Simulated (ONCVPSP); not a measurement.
protactinium: excitation energies, all-electron against ONCV

protactinium (Pa), optimised norm-conserving Vanderbilt (ONCV), made with ONCVPSP 4.0.1 (PBE, scalar-relativistic). Core [Xe] 4f14 5d10, reference 5f2 6s2 6p6 6d1 7s2. Waves: 6s+7s: rc 2.55 bohr, ncon 3, nbas 7, qcut 4.4 1/bohr, 3 projectors, debl 0.9 Ha; 6p: rc 1.95 bohr, ncon 3, nbas 6, qcut 3.9 1/bohr, 2 projectors, debl 2.2 Ha; 6d: rc 3.60 bohr, ncon 4, nbas 9, qcut 5.2 1/bohr, 2 projectors, debl 3.1 Ha; 5f: rc 1.55 bohr, ncon 4, nbas 9, qcut 11.6 1/bohr, 2 projectors, debl 1.8 Ha. Local part: polynomial inside 1.35 bohr (lpopt 5, dvloc0 1 Ha). Core correction: Teter function fitted to the true core (icmod 2), fcfact 0.75.

Energies are relative to the spin-unpolarised reference configuration 5f2 6s2 6p6 6d1 7s2; without spin polarisation the order of configurations can differ from experiment. Not all tests gave a result: 1 of 4 tests not solved or not reliable.

```
  valence configuration  charge  ΔE all-electron (eV)  error AE − PS (meV)
    5f2 6s2 6p6 6d1 7s1      +1                 6.589                 -4.2
    5f2 6s2 6p6 6d1 7s0      +2                18.414                  -12
5f2 6s2 6p6 6d1 7s1 7p1       0                 3.091                 -1.5
```

Note: ghosts flagged at negative energy: s at -15.6 eV; GHOST(+) flagged for p at 64.4 eV, d at 115.7 eV. A true bound ghost makes a file unfit for plane-wave use.

Time and hardware: the ONCVPSP run behind this took 7 s (wall time) on one thread (processor not recorded).
